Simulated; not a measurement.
Gas-phase electronic energies from the program, PBE0-D4/def2-TZVP geometries. CCSD(T)/CBS adds triple-zeta CCSD(T) − MP2 to the extrapolated MP2 energy (def2 sets, frozen cores). This one scheme is used for every species. DFT in def2-TZVPP. B3LYP here is the variant with VWN-RPA as its local correlation; programs differ in this. For Ge outer-core shells are correlated without core-valence functions, which leaves a few kJ/mol of doubt a bond. Scalar relativity is left out up to krypton.

Reaction (formal exchange of groups at a Ge–Ge bond): `[CH3][GeH2][GeH3]` + `C#CF` → `[CH3][GeH2][C]#CF` + GeH₄

`[CH3][GeH2][GeH3]`:

```xyz
11

C     0.413   -1.754   -0.090
Ge   -0.554   -0.232    0.671
Ge    0.056    1.828   -0.452
H     1.488   -1.610    0.019
H     0.179   -1.857   -1.150
H     0.129   -2.674    0.422
H    -0.233   -0.106    2.174
H    -2.074   -0.455    0.534
H    -0.271    1.738   -1.953
H     1.566    2.090   -0.310
H    -0.699    3.033    0.134
```

`C#CF`:

Cartesian coordinates in Å:
```
C -0.021 0.414 -0.498
C 0.017 -0.348 0.419
F 0.058 -1.159 1.394
H -0.055 1.093 -1.315
```

`[CH3][GeH2][C]#CF`:

```xyz
10

C    -0.317    1.433   -0.755
Ge    0.581   -0.288   -0.607
C     0.003   -1.158    0.981
C    -0.373   -1.695    1.989
F    -0.768   -2.265    3.053
H     0.003    1.949   -1.661
H    -0.077    2.054    0.109
H    -1.397    1.287   -0.794
H     0.238   -1.201   -1.795
H     2.107   -0.116   -0.520
```

GeH₄:

```xyz
5

Ge    0.000    0.000    0.000
H     1.060   -0.012   -1.109
H    -0.230   -1.431    0.502
H    -1.314    0.564   -0.555
H     0.484    0.878    1.161
```

| level | ΔE (kJ/mol) |
| --- | --- |
| B3LYP-D4 | 7.2 |
| PBE0 | 7.4 |
| RPA@PBE/def2-TZVPP | -5.7 |
| HF/def2-SVP | -12.1 |
| MP2/def2-SVP | -8.0 |
| CCSD(T)/def2-TZVPP | -1.8 |
| HF/def2-QZVPP | -9.3 |
| MP2/def2-QZVPP | -0.8 |

What does CCSD(T)/CBS give? (Estimate.)

The calculation gave: +4.1 kJ/mol. The listed levels differ from it by 3.1, 3.3, -9.8, -16.2, -12.1, -5.9, -13.4, -4.9 kJ/mol.

What do rigid-rotor, harmonic-oscillator terms from PBE0-D4/def2-TZVP frequencies (298.15 K, 1 bar) make of the CCSD(T)/CBS value? (Best estimate.)

The calculation gave: ΔZPE = -4.8 kJ/mol, ΔH = -1.1 kJ/mol, ΔS = -13 J/(mol·K), ΔG = +2.9 kJ/mol.

Largest T1 diagnostic among the species: 0.013.

At CCSD(T), def2-SVP lies −9.7 kJ/mol from the extrapolated value and def2-TZVPP −5.9 kJ/mol. In def2-TZVPP, CCSD(T) changes the Hartree–Fock value by +7.2 kJ/mol (the triples alone add −0.5 kJ/mol) and MP2 changes it by +4.9 kJ/mol. From BLYP to BHLYP (50 % exact exchange), in def2-TZVPP and without D4, ΔE moves by −5.9 kJ/mol.

CCSD(T)/CBS has its own doubt, a few kJ/mol and more with outer-core shells, so smaller differences from it don't rank the levels.

Wall times of runs on species here (4 to 11 atoms): B3LYP-D4/def2-TZVPP single point (4 runs), 0.95 to 5.5 s each on 2 to 4 threads; PBE0-D4/def2-TZVPP single point (4 runs), 0.7 to 6.5 s each on 2 to 4 threads; PBE0-D4/def2-TZVP relaxation (4 runs), 2.5 to 17 s each on 2 to 4 threads; MP2/def2-QZVPP single point (2 runs), 13 to 28 s each on 4 threads; CCSD(T)/def2-TZVPP single point (4 runs), 2.8 s to 3.4 min each on 2 to 4 threads; PBE0-D4/def2-TZVP vibrational analysis (4 runs), 17 s to 2.5 min each on 2 to 4 threads. They ran on AMD EPYC 7R13 or Intel Xeon 6975P-C (where recorded). Some hosts were shared, and the program was a development build.
